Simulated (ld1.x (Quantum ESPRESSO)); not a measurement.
# Building the PAW potential for neptunium (Np) (PBEsol, scalar-relativistic).

ld1.x (Quantum ESPRESSO) 7.5 input, shortened:

```
&input
   title='Np', zed=93., rel=1, dft='PBESOL', iswitch=3,
   config='[Rn] 5f4 6d1 7s1.5 7p0.5'
 /
 &inputp
   pseudotype=3, lpaw=.true., tm=.true., lloc=-1, rcloc=1.00,
   nlcc=.true., new_core_ps=.true., rcore=1.00,
   which_augfun='PSQ', rmatch_augfun_nc=.true.
 /
8
6S  1  0   2.00   0.00  2.05  2.45  0.0
7S  2  0   1.50   0.00  2.05  2.45  0.0
6P  2  1   6.00   0.00  2.30  2.60  0.0
7P  3  1   0.50   0.00  2.30  2.60  0.0
6D  3  2   1.00   0.00  2.55  3.45  0.0
6D  3  2   0.00   3.20  2.55  3.45  0.0
5F  4  3   4.00   0.00  1.05  1.30  0.0
5F  4  3   0.00   0.30  1.05  1.30  0.0
 &test
   configts(1)='5f4 6s2 6p6 6d1 7s1.5 7p0.5'
 /
```

Poles of the logarithmic derivatives, all-electron (AE) and pseudo (PS). Narrow ghost or core levels that the grid stepped over were put in at their known energies. p: poles at -1.8, 1.8 (AE) and -1.8, 1.9 (PS) Ry. d: poles at 0.2, 3.6 (AE) and -3.0, 0.2, 3.6 (PS) Ry. f: poles at -0.3, 2.3 (AE) and -0.3, 2.3 (PS) Ry. Test radius 3.76 bohr.

* Ghost test: ghost state, extra bound levels that the all-electron valence spectrum of the same l lacks: d at -41.0 eV (s, p not tested); a true bound ghost makes a file unfit for plane-wave use (spherical-Bessel basis up to 400 Ry, 20 bohr box)
* Largest excitation error: -79 meV (all-electron minus pseudo) for 5f5 6s2 6p6 6d0 7s2 7p0, out of 7 test configurations
* Lowest eigenvalue of the overlap operator: -0.26 (p channel); it is negative, so in a basis up to 400 Ry S is not positive definite and the file is unfit for use
* Density cutoff estimated by the generator: 610 Ry

Note: ghost state, extra bound levels that the all-electron valence spectrum of the same l lacks: d at -41.0 eV (s, p not tested). A true bound ghost makes a file unfit for plane-wave use. Its overlap operator is not positive definite in a basis up to 400 Ry (lowest eigenvalue s -0.01, p -0.26), so the file is unfit for use: the generalised eigenproblem breaks down once the basis is large enough, and its test numbers describe a broken file.

Timing: the calculation behind this took 2.9 s of wall time on one thread (processor not recorded).
